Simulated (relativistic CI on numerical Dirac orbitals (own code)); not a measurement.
**What each ingredient does to the levels of Mc10+**

Base calculation: Dirac-Coulomb-Breit CI, orbitals from a KLI potential per configuration, model QED, unscaled Slater integrals.

Configuration list (outside the closed core [Xe] 4f14 5d10 5f14): 6s²6p⁶6d⁵, 6s²6p⁶6d⁴7s, 6s²6p⁶6d⁴6f, 6s²6p⁶6d⁴7p, 6s²6p⁶6d³7s7p, 6s²6p⁵6d⁶, 6s²6p⁶6d³6f7s, 6s²6p⁶6d⁴8s, 6s6p⁶6d⁶, 6s²6p⁶6d³7s², 6s²6p⁶6d²6f7s², 6s²6p⁶6d²7s²7p, 6s²6p⁶6d²7s²8s, 6p⁶6d⁷, 6p⁵6d⁸. Double excitations out of closed p, d and f shells are left out; levels of such configurations are missing from the list, as are those of other unlisted configurations, and high levels can miss mixing partners.

The lowest level and the first level of each name with at least 55 % of one term (blank where a level has no safe partner in the second run):

```csv
Level,Base (cm⁻¹),Shift (cm⁻¹)
6s²6p⁶6d⁵ ⁴P5/2,0.0,0.0
6s²6p⁶6d⁵ ²D3/2,79985.8,+1808.7
6s²6p⁶6d⁵ ⁴D1/2,96555.2,+2167.2
6s²6p⁶6d⁵ ²I13/2,102400.7,-1231.2
6s²6p⁶6d⁵ ²G7/2,111203.4,+2287.8
6s²6p⁶6d⁵ ⁴F5/2,113136.5,+1116.4
6s²6p⁶6d⁵ ²G9/2,132035.4,+871.6
6s²6p⁶6d⁵ ²P3/2,146930.0,+4199.3
6s²6p⁶6d⁵ ²H11/2,154672.3,-415.8
6s²6p⁶6d⁴7s ⁶D3/2,158799.6,-1618.7
6s²6p⁶6d⁴7s ⁶D5/2,173626.6,-1622.3
6s²6p⁶6d⁴7s ⁴H11/2,223876.6,-1530.6
6s²6p⁶6d⁴7s ⁴H13/2,229773.9,-1288.0
6s²6p⁶6d⁴7s ⁴D1/2,239578.7,
```

At this charge energies of transitions that change n are usually good to better than 1 %, and those within a shell (Δn = 0) to a few per cent. Terms inside the open d or f shell come out 10 to 20 % too wide with unscaled integrals. Levels and lines within the n = 5 or 6 shells can be off by up to 10 % or somewhat more, and those that change n by about 2 %, since core polarisation is missing.

**Question.** One thing was changed in a second run, which moved the levels as shown. Which?
A. one mean potential for all configurations
B. QED terms removed
C. configuration mixing switched off
D. Breit term removed

**Answer.** C. Configuration mixing switched off. Without mixing, levels that were pushed by configurations of the same parity and J return to their single-configuration places.

LS names give the leading component of a level, which can be under half, so a name can repeat, a term be missing and a line seem to break the LS rules.

Cost: two timed runs behind this took 3.8 s of wall time each, on one thread of Arm Neoverse N1. The hosts were shared, so the times are rough.
